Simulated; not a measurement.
Species: Bk III. Configuration: [Rn] 5f8.5 7p0.5 (fractional occupations, a model configuration). Calculated with a radial shooting solver on a logarithmic mesh with Libxc functionals: Dirac Kohn-Sham, PBE, spin-unpolarised, spherical densities, point nucleus; open shells fill j = l - 1/2 first.

Unscreened Slater integrals over Kohn-Sham orbitals (hartree). Large and small components are both included. Empty in this configuration: 7p3/2.

integral            value
F0(7p1/2,7p1/2)   0.22974
F0(7p1/2,5f7/2)   0.29224
G4(7p1/2,5f7/2)  0.014547
F0(7p1/2,5f5/2)   0.29296
G2(7p1/2,5f5/2)  0.015458
F0(7p1/2,6p3/2)   0.28276
G2(7p1/2,6p3/2)  0.021379
F0(7p1/2,7p3/2)   0.21437
G2(7p1/2,7p3/2)   0.11134
F0(5f7/2,5f7/2)   0.75030
F2(5f7/2,5f7/2)   0.36713
F4(5f7/2,5f7/2)   0.23787
F6(5f7/2,5f7/2)   0.17399
F0(5f7/2,5f5/2)   0.76178
F2(5f7/2,5f5/2)   0.37323
F4(5f7/2,5f5/2)   0.24202
G2(5f7/2,5f5/2)   0.37269
G4(5f7/2,5f5/2)   0.24174
G6(5f7/2,5f5/2)   0.17691
F0(5f7/2,6p3/2)   0.59014
F2(5f7/2,6p3/2)   0.25681
G2(5f7/2,6p3/2)   0.16870
G4(5f7/2,6p3/2)   0.12391
F0(5f7/2,7p3/2)   0.26075
F2(5f7/2,7p3/2)  0.046424
G2(5f7/2,7p3/2)  0.012777
G4(5f7/2,7p3/2)  0.011434
F0(5f5/2,5f5/2)   0.77374
F2(5f5/2,5f5/2)   0.37991
F4(5f5/2,5f5/2)   0.24665
F0(5f5/2,6p3/2)   0.59520
F2(5f5/2,6p3/2)   0.25468
G2(5f5/2,6p3/2)   0.16172
G4(5f5/2,6p3/2)   0.11964
F0(5f5/2,7p3/2)   0.26133
F2(5f5/2,7p3/2)  0.044977
G2(5f5/2,7p3/2)  0.012256
G4(5f5/2,7p3/2)  0.010966
F0(6p3/2,6p3/2)   0.52164
F2(6p3/2,6p3/2)   0.28514
F0(6p3/2,7p3/2)   0.25302
F2(6p3/2,7p3/2)  0.064905
G0(6p3/2,7p3/2)  0.012015
G2(6p3/2,7p3/2)  0.016769
F0(7p3/2,7p3/2)   0.20273
F2(7p3/2,7p3/2)   0.11247

Time and hardware: the calculation behind this took 0.33 s of wall time on one thread (processor not recorded).
